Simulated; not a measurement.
Au4+, configuration [Xe] 4f14 5d7. Method: scalar-relativistic Kohn-Sham, PBEsol, spin-unpolarised, spherical densities, point nucleus; computed with a radial shooting solver on a logarithmic mesh with Libxc functionals.

Unscreened Slater integrals over Kohn-Sham orbitals (cm^-1). Empty in this configuration: 6s.

| integral | value |
|---|---|
| F0(5d,5d) | 143290 |
| F2(5d,5d) | 75573 |
| F4(5d,5d) | 50547 |
| F0(5d,5p) | 160390 |
| F2(5d,5p) | 81026 |
| G1(5d,5p) | 98244 |
| G3(5d,5p) | 61170 |
| F0(5d,4f) | 183620 |
| F2(5d,4f) | 44533 |
| F4(5d,4f) | 20976 |
| G1(5d,4f) | 14400 |
| G3(5d,4f) | 13789 |
| G5(5d,4f) | 11098 |
| F0(5d,5s) | 166970 |
| G2(5d,5s) | 65233 |
| F0(5d,6s) | 106230 |
| G2(5d,6s) | 24734 |
| F0(5p,5p) | 187220 |
| F2(5p,5p) | 101170 |
| F0(5p,4f) | 230360 |
| F2(5p,4f) | 71899 |
| G2(5p,4f) | 27073 |
| G4(5p,4f) | 23038 |
| F0(5p,5s) | 199000 |
| G1(5p,5s) | 132940 |
| F0(5p,6s) | 111480 |
| G1(5p,6s) | 9883.1 |
| F0(4f,4f) | 403180 |
| F2(4f,4f) | 200410 |
| F4(4f,4f) | 127650 |
| F6(4f,4f) | 92400 |
| F0(4f,5s) | 257130 |
| G3(4f,5s) | 35091 |
| F0(4f,6s) | 119910 |
| G3(4f,6s) | 4158.5 |
| F0(5s,5s) | 214140 |
| F0(5s,6s) | 113500 |
| G0(5s,6s) | 5711.4 |
| F0(6s,6s) | 91651 |

Derived for the open shells (J is the average intra-shell exchange parameter used in DFT+U). 5d: Racah B = F2/49 - 5 F4/441 = 969.2 cm^-1, C = 35 F4/441 = 4012 cm^-1, C/B = 4.14, F4/F2 = 0.669, J = (F2 + F4)/14 = 9009 cm^-1.

Cost: the calculation behind this needed 0.17 s on one thread (processor not recorded).
